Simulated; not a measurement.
Input (B2PLYP/def2-TZVPD):

Input:
```yaml
crystal:
  periodic: [false, false, false]
  atoms:
    - {symbol: C, position_ang: [-0.14691225, 1.56741891, 0.18575105]}
    - {symbol: C, position_ang: [-0.45847107, 0.07547141, 0.24834238]}
    - {symbol: C, position_ang: [-1.77110868, -0.26198331, -0.43541783]}
    - {symbol: O, position_ang: [0.54512750, -0.70627215, -0.39681411]}
    - {symbol: C, position_ang: [1.76934774, -0.78791294, 0.29703787]}
    - {symbol: H, position_ang: [0.78603706, 1.80988591, 0.69548422]}
    - {symbol: H, position_ang: [-0.94322050, 2.14075226, 0.66406923]}
    - {symbol: H, position_ang: [-0.06559667, 1.88904939, -0.85454629]}
    - {symbol: H, position_ang: [-0.51084391, -0.23386344, 1.30337260]}
    - {symbol: H, position_ang: [-1.72800112, 0.01854653, -1.48959199]}
    - {symbol: H, position_ang: [-1.96904045, -1.33210914, -0.37333467]}
    - {symbol: H, position_ang: [-2.59774779, 0.27537419, 0.03202247]}
    - {symbol: H, position_ang: [2.30212851, 0.16941842, 0.32279990]}
    - {symbol: H, position_ang: [2.38745702, -1.51387904, -0.22963869]}
    - {symbol: H, position_ang: [1.62067361, -1.13096219, 1.32959525]}
basis:
  gaussian:
    orbitals: def2-TZVPD
hamiltonian:
  xc: {name: B2PLYP}
total_charge: 1
magnetization: {spin_polarized: true, initial_magnetization: 1}
correlation: {electrons: outside_noble_gas}
```

End of the output:

```
integrals: 0.76 GiB planned
1954 factors; integrals over basis functions are off by at most 1.0e-3 eV
0.43 GiB of the device are held for the grids
1.44 GiB of device memory are held for the factors and their scratch space
mean field: 2.62 GiB planned
mean field evaluation 1: about -6327.2248 eV, gradient 4.6e1 eV
mean field evaluation 2: about -6327.2684 eV, gradient 4.6e1 eV
mean field evaluation 4: about -6337.1456 eV, gradient 5.0e0 eV
mean field evaluation 8: about -6337.3777 eV, gradient 8.9e-1 eV
mean field evaluation 16: about -6337.3882 eV, gradient 1.3e-2 eV
mean field -6337.38817054 eV, -232.8947196313 hartree, gradient 5.5e-6 eV, S^2 0.758597; 0 other end points of the search recorded, 0 dependent functions left out
5 core orbitals not correlated
reference -6337.38834111 eV, -232.8947258997 hartree; 16, 15 occupied and 257, 258 virtual orbitals, 1954 factors
second order -28.99037967 eV of doubles, -0.00000000 eV of singles
Total energy: -6345.21574362 eV, -233.1823776363 hartree
```
